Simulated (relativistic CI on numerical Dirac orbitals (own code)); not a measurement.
**Level scheme of Fr LVI**

These numbers are calculated, not measured: Dirac-Coulomb-Breit CI, orbitals from a KLI potential per configuration, a model potential for QED, unscaled Slater integrals (own radial code, finite nucleus).

CI space (outside the closed core [Ar] 3d10): 4s2 4p2, 4s 4p3, 4s2 4p 4d, 4p4, 4s2 4d2, 4s2 4p 4f, 4s 4p2 4d, 4s2 4f2, 4s 4p2 4f, 4p2 4d2, 4s2 4d 4f, 4p3 4d, 4s 4p 4d2, 4p2 4f2, 4p3 4f, 4s 4p 4d 4f. Levels of other configurations are missing.

The lowest level is 4s2 4p2 3P_0, with 68 % of that term; Hund's rules for 4s2 4p2 give 3P with J = 0, in agreement.

```tsv
No.	Configuration	Term	J	E (10³ cm⁻¹)	%	Next component (%)	jj configuration (%)
1	4s2 4p2	3P	0	0.0	68	31 1S	4p1/2^2 (100)
2	4s2 4p2	3P	1	1805.7	100		4p1/2 4p3/2 (100)
3	4s2 4p2	1D	2	1850.0	65	35 3P	4p1/2 4p3/2 (99)
4	4s 4p3(2P°)	3P°	2	2870.5	47	27 5S°	4s 4p3/2 (98)
5	4s 4p3(2D°)	3D°	1	3025.7	31	27 1P°	4s 4p3/2 (94)
6	4s2 4p 4d	3F°	2	3419.0	75	20 1D°	4p1/2 4d3/2 (99)
7	4s2 4p 4d	3D°	1	3623.4	49	28 1P°	4p1/2 4d3/2 (94)
8	4s2 4p2	3P	2	3689.7	64	35 1D	4p3/2^2 (99)
9	4s2 4p2	1S	0	3785.3	68	31 3P	4p3/2^2 (99)
10	4s2 4p 4d	3P°	2	3905.5	46	33 3D°	4p1/2 4d5/2 (97)
11	4s2 4p 4d	3F°	3	3914.4	51	26 1F°	4p1/2 4d5/2 (98)
12	4s 4p2(1S)<2S> 4d	3D	1	4495.7	44	38 5F	4s 4p1/2^2 4d3/2 (99)
13	4s 4p2(1S)<2S> 4d	3D	2	4536.0	30	19 5F	4s 4p1/2^2 4d3/2 (97)
14	4s 4p3(2D°)	3D°	2	4634.9	49	46 5S°	4s 4p1/2 4p3/2^2 (97)
15	4s 4p3(2D°)	3D°	3	4728.6	96	2 4s2 4p 4d 3F°	4s 4p1/2 4p3/2^2 (96)
16	4s 4p3(2P°)	3P°	0	4788.2	95	4 4s2 4p 4d 3P°	4s 4p1/2 4p3/2^2 (95)
17	4s 4p3(2P°)	3P°	1	4870.3	44	19 3D°	4s 4p1/2 4p3/2^2 (95)
18	4s 4p3(2D°)	1D°	2	4887.1	70	14 3D°	4s 4p1/2 4p3/2^2 (91)
19	4s 4p3(4S°)	3S°	1	4905.4	37	25 3D°	4s 4p1/2 4p3/2^2 (98)
20	4s 4p2(1S)<2S> 4d	3D	3	4955.8	35	20 5D	4s 4p1/2^2 4d5/2 (97)
21	4s 4p2(3P)<4P> 4d	3F	2	5040.1	28	24 3D	4s 4p1/2^2 4d5/2 (96)
22	4s2 4p 4d	3D°	2	5399.0	49	21 1D°	4p3/2 4d3/2 (91)
23	4s2 4p 4d	3F°	3	5415.8	46	36 1F°	4p3/2 4d3/2 (96)
24	4s2 4p 4d	3P°	1	5417.3	54	36 3D°	4p3/2 4d3/2 (94)
25	4s2 4p 4d	3P°	0	5417.6	95	4 4s 4p3 3P°	4p3/2 4d3/2 (95)
26	4s2 4p 4f	3G	3	5648.6	71	19 1F	4p1/2 4f5/2 (97)
27	4s2 4p 4d	3F°	4	5670.6	99		4p3/2 4d5/2 (99)
28	4s2 4p 4f	3F	2	5712.5	46	30 1D	4p1/2 4f5/2 (97)
29	4s2 4p 4d	3P°	2	5724.0	44	40 1D°	4p3/2 4d5/2 (96)
30	4s2 4p 4f	3D	3	5803.1	51	30 3F	4p1/2 4f7/2 (97)
```

Energies count from the lowest computed level; ° marks odd parity. Percentages are summed over parent terms; the parents shown are those of the largest component, closed shells are left out there, and <> holds an intermediate term. Filled j subshells are mostly left out of the jj labels.

The mean weight of the leading LS term, summed over parents, in these 30 levels is 58 %, and that of the leading jj configuration (from the same eigenvectors) 97 %, so jj coupling describes them better and the LS labels are nominal.

At this charge energies of transitions that change n are usually good to better than 1 %, and those within a shell (Δn = 0) to a few per cent.

LS names give the leading component of a level, which can be under half, so a name can repeat, a term be missing and a line seem to break the LS rules.

Cost: the calculation behind this needed 0.66 s on one thread (processor not recorded).
